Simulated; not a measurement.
Geometry (Å), basis STO-3G:
```xyz
15

C      2.57752     0.63599    -0.54525
C      1.38589    -0.20122    -0.09093
C      0.06851     0.55042    -0.21314
C     -1.14645    -0.24912     0.22995
O     -1.04736    -1.40345     0.64788
C     -2.43160     0.38529     0.14754
H      2.67304     1.54725     0.05063
H      2.47654     0.93587    -1.59142
H      3.51048     0.07831    -0.44926
H      1.32669    -1.12192    -0.67527
H      1.52063    -0.51853     0.94532
H     -0.09647     0.87235    -1.24834
H      0.09765     1.47630     0.37374
H     -2.54622     1.39819    -0.21588
H     -3.30668    -0.16835     0.45839
```

Output of a run of the program:

```
WARN dft: RAYON_NUM_THREADS=12 ignored (pool sized by the plan → 12); use --threads N
Functional definition: PBE0
integrals: 0.01 GiB planned
555 factors; integrals over basis functions are off by at most 4.4e-5 eV
0.09 GiB of the device are held for the grids
0.09 GiB of device memory are held for the factors and their scratch space
mean field: 0.17 GiB planned
mean field evaluation 1: about -7274.5266 eV, gradient 1.8e1 eV
mean field evaluation 2: about -7253.0736 eV, gradient 6.2e1 eV
mean field evaluation 4: about -7276.8328 eV, gradient 1.7e0 eV
mean field evaluation 8: about -7276.8334 eV, gradient 1.1e-1 eV
mean field evaluation 16: about -7276.8337 eV, gradient 9.1e-5 eV
mean field -7276.83372349 eV, -267.4187069234 hartree, gradient 1.6e-5 eV, S^2 0.790720; 1 other end points of the search recorded, 0 dependent functions left out
reference -7276.83374355 eV, -267.4187076603 hartree; 24, 23 occupied and 15, 16 virtual orbitals, 555 factors
Total energy: -7276.83374355 eV, -267.4187076603 hartree
```

Problem. Write an input that produces this run.

Solution. This is not unique; one that fits is 
Input:
```yaml
crystal:
  periodic: [false, false, false]
  atoms:
    - {symbol: C, position_ang: [2.57752244, 0.63598928, -0.54524927]}
    - {symbol: C, position_ang: [1.38588722, -0.20121660, -0.09093055]}
    - {symbol: C, position_ang: [0.06851117, 0.55041933, -0.21313557]}
    - {symbol: C, position_ang: [-1.14645441, -0.24911581, 0.22994921]}
    - {symbol: O, position_ang: [-1.04735876, -1.40345421, 0.64788357]}
    - {symbol: C, position_ang: [-2.43159908, 0.38528533, 0.14753693]}
    - {symbol: H, position_ang: [2.67304346, 1.54724908, 0.05063312]}
    - {symbol: H, position_ang: [2.47653898, 0.93586628, -1.59141878]}
    - {symbol: H, position_ang: [3.51047548, 0.07830830, -0.44925529]}
    - {symbol: H, position_ang: [1.32669209, -1.12191572, -0.67527133]}
    - {symbol: H, position_ang: [1.52062782, -0.51852506, 0.94531527]}
    - {symbol: H, position_ang: [-0.09646643, 0.87234951, -1.24834479]}
    - {symbol: H, position_ang: [0.09764804, 1.47629630, 0.37373550]}
    - {symbol: H, position_ang: [-2.54621660, 1.39818871, -0.21587963]}
    - {symbol: H, position_ang: [-3.30667675, -0.16835281, 0.45839282]}
basis:
  gaussian:
    orbitals: STO-3G
hamiltonian:
  xc: {name: PBE0}
magnetization: {spin_polarized: true, initial_magnetization: 1}
```
